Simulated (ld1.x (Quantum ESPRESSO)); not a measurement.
**Building the TM semilocal potential for Fm (PBE, scalar-relativistic).**

| Item | Value |
| --- | --- |
| Element | fermium (Fm) |
| Generator | ld1.x (Quantum ESPRESSO) 7.5 |
| Type | norm-conserving Troullier–Martins (semilocal form) |
| Functional | PBE |
| Relativity | scalar-relativistic |
| Frozen core | [Rn] 5f11 |
| Valence charge | 3 |
| Reference configuration | 6d1 7s1 7p0 (charge +1) |
| Partial waves | 7s (bound): rc 2.95 bohr; 7p (bound, empty): rc 4.10 bohr; 6d (bound): rc 3.75 bohr; 6f channel at 0.25 Ry: rc 4.40 bohr |
| Local potential | the f channel |
| Core correction | none |

Poles of the logarithmic derivatives, all-electron (AE) and pseudo (PS). Narrow ghost or core levels that the grid stepped over were put in at their known energies. s: poles at -0.6, 1.8 (AE) and -0.6, 1.6, 4.1 (PS) Ry. p: poles at -2.6, 0.1, 2.8 (AE) and 0.1, 2.2, 4.8 (PS) Ry. d: poles at -0.5, 1.3, 4.3 (AE) and -0.5, 1.3, 4.2 (PS) Ry. f: poles at -1.2, 0.9, 3.2 (AE) and 0.9, 3.2 (PS) Ry. Test radius 4.78 bohr.

- Cutoffs needed: 10 Ry and 15 Ry (the cutoffs (Ry, on a coarse ladder) from which the occupation-weighted sum of valence levels, in a spherical-Bessel basis at the reference potential, stays within 10 and 1 mRy of its value at 400 Ry)
- Ghost test: no extra level below or beside the all-electron valence levels (s, p, d, f tested); the semilocal form is local in each channel, so this says nothing of the separable form that plane-wave codes build from it (spherical-Bessel basis up to 400 Ry, 20 bohr box)
- Largest excitation error: +178 meV (all-electron minus pseudo) for 6d0 7s2 7p1, out of 7 test configurations

Time and hardware: the run behind this took 2.5 s of wall time on one thread (processor not recorded).
